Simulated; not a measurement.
Results of a calculation; reference values are marked as such.
All-electron atom: U2+ in [Rn] 5f3.5 6d0.5 (fractional occupations, a model configuration).

Code: a radial shooting solver on a logarithmic mesh with Libxc functionals. Model: Dirac Kohn-Sham, HCTH/407, spin-unpolarised, spherical densities, finite nucleus; open shells fill j = l - 1/2 first; Fermi nuclear charge, rms radius 5.8571 fm.

Energy parts (eV):
| part | energy |
|---|---|
| total | -764061.49 |
| kinetic | 934005.52 |
| electron-nucleus | -1969108.73 |
| Hartree | 284460.72 |
| exchange-correlation | -13419.00 |

Orbitals (lengths in bohr, moments of r in powers of bohr; r(90%) holds 90 % of the orbital's charge):
1s1/2: occ. 2; eigenvalue (eV) -115629.7; <r^4> 1.966e-07; <1/r> 122.4; r(90%) 0.0253; <r^2> 0.0002623; small-component weight 1.27e-01
2s1/2: occ. 2; eigenvalue (eV) -21621.14; <r^4> 0.00002665; <1/r> 30.95; r(90%) 0.0895; <r^2> 0.003862; small-component weight 3.00e-02
2p1/2: occ. 2; eigenvalue (eV) -20877.62; <r^4> 0.00001520; <1/r> 30.95; r(90%) 0.0775; <r^2> 0.002657; small-component weight 3.02e-02
2p3/2: occ. 4; eigenvalue (eV) -17051.74; <r^4> 0.00002869; <1/r> 22.79; r(90%) 0.0910; <r^2> 0.003820; small-component weight 2.55e-02
3s1/2: occ. 2; eigenvalue (eV) -5469.287; <r^4> 0.0009470; <1/r> 11.27; r(90%) 0.217; <r^2> 0.02497; small-component weight 1.03e-02
3p1/2: occ. 2; eigenvalue (eV) -5125.266; <r^4> 0.0008011; <1/r> 11.19; r(90%) 0.209; <r^2> 0.02240; small-component weight 1.03e-02
3p3/2: occ. 4; eigenvalue (eV) -4243.338; <r^4> 0.001273; <1/r> 9.033; r(90%) 0.235; <r^2> 0.02851; small-component weight 8.90e-03
3d3/2: occ. 4; eigenvalue (eV) -3688.881; <r^4> 0.0008048; <1/r> 8.939; r(90%) 0.210; <r^2> 0.02138; small-component weight 8.80e-03
3d5/2: occ. 6; eigenvalue (eV) -3509.551; <r^4> 0.0009191; <1/r> 8.503; r(90%) 0.217; <r^2> 0.02301; small-component weight 8.45e-03
4s1/2: occ. 2; eigenvalue (eV) -1402.437; <r^4> 0.01921; <1/r> 4.835; r(90%) 0.458; <r^2> 0.1158; small-component weight 3.74e-03
4p1/2: occ. 2; eigenvalue (eV) -1246.265; <r^4> 0.01952; <1/r> 4.730; r(90%) 0.461; <r^2> 0.1153; small-component weight 3.65e-03
4p3/2: occ. 4; eigenvalue (eV) -1015.943; <r^4> 0.02975; <1/r> 3.986; r(90%) 0.512; <r^2> 0.1428; small-component weight 3.11e-03
4d3/2: occ. 4; eigenvalue (eV) -764.4818; <r^4> 0.03120; <1/r> 3.808; r(90%) 0.520; <r^2> 0.1422; small-component weight 2.91e-03
4d5/2: occ. 6; eigenvalue (eV) -722.0148; <r^4> 0.03506; <1/r> 3.655; r(90%) 0.536; <r^2> 0.1509; small-component weight 2.78e-03
4f5/2: occ. 6; eigenvalue (eV) -390.9942; <r^4> 0.03739; <1/r> 3.389; r(90%) 0.545; <r^2> 0.1446; small-component weight 2.44e-03
4f7/2: occ. 8; eigenvalue (eV) -379.9062; <r^4> 0.03957; <1/r> 3.332; r(90%) 0.553; <r^2> 0.1489; small-component weight 2.39e-03
5s1/2: occ. 2; eigenvalue (eV) -320.0558; <r^4> 0.3482; <1/r> 2.145; r(90%) 0.942; <r^2> 0.4982; small-component weight 1.20e-03
5p1/2: occ. 2; eigenvalue (eV) -259.1701; <r^4> 0.4182; <1/r> 2.035; r(90%) 0.988; <r^2> 0.5411; small-component weight 1.11e-03
5p3/2: occ. 4; eigenvalue (eV) -204.6022; <r^4> 0.6448; <1/r> 1.759; r(90%) 1.10; <r^2> 0.6713; small-component weight 9.27e-04
5d3/2: occ. 4; eigenvalue (eV) -114.9286; <r^4> 1.107; <1/r> 1.536; r(90%) 1.26; <r^2> 0.8545; small-component weight 7.34e-04
5d5/2: occ. 6; eigenvalue (eV) -106.8299; <r^4> 1.262; <1/r> 1.478; r(90%) 1.31; <r^2> 0.9115; small-component weight 6.94e-04
5f5/2: occ. 3.5; eigenvalue (eV) -15.3717; <r^4> 16.09; <1/r> 0.9211; r(90%) 2.39; <r^2> 2.663; small-component weight 2.94e-04
5f7/2: occ. 0; eigenvalue (eV) -14.5425; <r^4> 18.68; <1/r> 0.8946; r(90%) 2.48; <r^2> 2.848; small-component weight 2.79e-04
6s1/2: occ. 2; eigenvalue (eV) -59.3077; <r^4> 8.563; <1/r> 0.8995; r(90%) 2.10; <r^2> 2.444; small-component weight 2.88e-04
6p1/2: occ. 2; eigenvalue (eV) -41.8290; <r^4> 13.92; <1/r> 0.7958; r(90%) 2.37; <r^2> 3.068; small-component weight 2.29e-04
6p3/2: occ. 4; eigenvalue (eV) -33.0225; <r^4> 23.80; <1/r> 0.6829; r(90%) 2.72; <r^2> 3.994; small-component weight 1.76e-04
6d3/2: occ. 0.5; eigenvalue (eV) -13.9992; <r^4> 128.0; <1/r> 0.4566; r(90%) 4.20; <r^2> 8.870; small-component weight 7.83e-05
6d5/2: occ. 0; eigenvalue (eV) -13.3677; <r^4> 149.3; <1/r> 0.4363; r(90%) 4.37; <r^2> 9.617; small-component weight 7.16e-05

The highest occupied level is 6d3/2 at -13.999 eV. The configuration is held as typed, so some empty levels lie below it. The electron density at the nucleus is 6.129e+06 e/bohr^3.

The calculation behind this took 0.23 s (wall time) on one thread (processor not recorded).
